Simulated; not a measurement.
`[CH3][GeH]([SH])[Cl]` + H₂O → `[CH3][GeH]([OH])[Cl]` + H₂S at 700 K and 1 bar (formal hydrolysis of a Ge–S bond).

Calculated with an electronic-structure code (gas phase, PBE0-D4/def2-TZVP geometries, no zero-point term in ΔE). CBS: MP2 limit from def2 TZ/QZ plus the TZ coupled-cluster correction, frozen cores. This one scheme is used for every species. For Ge outer-core shells are correlated without core-valence functions, which leaves a few kJ/mol of doubt a bond. Scalar relativity is left out up to krypton. Each species was taken in one conformer, which may not be the lowest.

| species | CCSD(T)/CBS energy (Eh) | H − E (kJ/mol) | S (J/(mol·K)) |
| --- | --- | --- | --- |
| `[CH3][GeH]([SH])[Cl]` | -2974.80654 | 220.3 | 467.7 |
| H₂O | -76.37941 | 80.5 | 218.4 |
| `[CH3][GeH]([OH])[Cl]` | -2652.20691 | 228.7 | 451.5 |
| H₂S | -398.97279 | 64.8 | 236.9 |

H − E and S are ideal-gas, rigid-rotor, harmonic terms from PBE0-D4/def2-TZVP, for one conformer and one mirror image of each species. 1 Eh = 2625.50 kJ/mol, R = 8.31446 J/(mol·K).

Q: By hand: ΔE, ΔH, ΔS and ΔG.

A: ΔE = (-2652.20691) + (-398.97279) − (-2974.80654) − (-76.37941) = 0.00625 Eh = 16.4 kJ/mol. Δ(H − E) = 228.7 + 64.8 − 220.3 − 80.5 = -7.3, so ΔH = 9.1 kJ/mol. ΔS = 451.5 + 236.9 − 467.7 − 218.4 = 2.3 J/(mol·K). ΔG = 9.1 − 700 × (2.3)/1000 = 7.5 kJ/mol.

Q: By hand: the equilibrium constant, and the temperature at which ΔG would vanish if ΔH and ΔS stayed fixed.

A: log₁₀ K = −ΔG/(RT ln 10) = -0.6. ΔG = 0 at ΔH/ΔS = 3957 K, far beyond where these terms or the molecules hold.

The number of gas molecules stays the same, so ΔS is small and ΔH decides. A doubt of 5 kJ/mol in ΔE shifts log₁₀ K by 0.4 here. Other conformers and mirror images would add mixing entropy, several J/(mol·K) or more a flexible species. These are equilibria of isolated gas molecules and say nothing of rates. Largest T1 diagnostic: 0.010 (customary marks: 0.02 for closed shells, 0.045 for open ones).

Wall-clock times of runs on species here (3 to 9 atoms): PBE0-D4/def2-TZVP relaxation (4 runs), 0.6 to 22 s each on 2 to 4 threads, plus one NVIDIA H100 GPU for one of the runs; PBE0-D4/def2-TZVP vibrational analysis (4 runs), 0.8 s to 1.8 min each on 2 to 4 threads, plus one NVIDIA H100 GPU for one of the runs. They ran on AMD EPYC 7R13 or Arm Neoverse V2 (where recorded). Some hosts and some GPUs were shared, so the times are rough. The program was a development build.
